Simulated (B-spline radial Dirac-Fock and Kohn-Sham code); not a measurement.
## Elastic scattering of 33.6 keV electrons by atomic berkelium

Level of theory: relativistic (Dirac) partial waves in the static field of the Dirac-Fock atom with Furness-McCarthy exchange, without polarisation or absorption potentials; a B-spline atomic structure program.

Input of the calculation (task.json; shells as n, l, electrons):

```json
{"items": [{
  "Z": 97,
  "q": 0,
  "cfg": [[1, 0, 2], [2, 0, 2], [2, 1, 6], [3, 0, 2], [3, 1, 6], [3, 2, 10], [4, 0, 2], [4, 1, 6], [4, 2, 10], [4, 3, 14], [5, 0, 2], [5, 1, 6], [5, 2, 10], [5, 3, 9], [6, 0, 2], [6, 1, 6], [7, 0, 2]],
  "A": 247,
  "rrms": 5.8153,
  "do": "elastic",
  "energies": [[33600.0, 0]],
  "theta": [5, 10, 15, 20, 25, 30, 35, 40, 45, 50, 55, 60, 65, 70, 75, 80, 85, 90, 95, 100, 105, 110, 115, 120, 125, 130, 135, 140, 145, 150, 155, 160, 165, 170, 175]
}]}
```

Command: `python xray2_run.py task.json out`

| θ (°) | dσ/dΩ (a₀²/sr) | Sherman function |
| --- | --- | --- |
| 5 | 10.0 | 0.000 |
| 10 | 1.23 | 0.001 |
| 15 | 0.349 | 0.000 |
| 20 | 0.147 | -0.006 |
| 25 | 0.0756 | -0.013 |
| 30 | 0.0427 | -0.015 |
| 35 | 0.0259 | -0.007 |
| 40 | 0.0167 | 0.014 |
| 45 | 0.0113 | 0.048 |
| 50 | 0.00793 | 0.090 |
| 55 | 0.00580 | 0.133 |
| 60 | 0.00439 | 0.166 |
| 65 | 0.00344 | 0.180 |
| 70 | 0.00278 | 0.168 |
| 75 | 0.00232 | 0.125 |
| 80 | 0.00199 | 0.055 |
| 85 | 0.00176 | -0.037 |
| 90 | 0.00161 | -0.139 |
| 95 | 0.00150 | -0.240 |
| 100 | 0.00144 | -0.330 |
| 105 | 0.00140 | -0.401 |
| 110 | 0.00139 | -0.450 |
| 115 | 0.00139 | -0.478 |
| 120 | 0.00141 | -0.485 |
| 125 | 0.00144 | -0.477 |
| 130 | 0.00147 | -0.455 |
| 135 | 0.00150 | -0.424 |
| 140 | 0.00154 | -0.385 |
| 145 | 0.00157 | -0.342 |
| 150 | 0.00161 | -0.296 |
| 155 | 0.00164 | -0.249 |
| 160 | 0.00166 | -0.199 |
| 165 | 0.00168 | -0.150 |
| 170 | 0.00170 | -0.100 |
| 175 | 0.00171 | -0.050 |

The total elastic cross section is 2.06 a₀², the first transport cross section 0.0371 a₀² and the second, weighted with (3/2) sin²θ, 0.0680 a₀². The mean deflection is ⟨1 − cos θ⟩ = 0.0180, and 0.46 % of the collisions scatter beyond 90°.

On this grid of angles the cross section has a minimum near 110°.
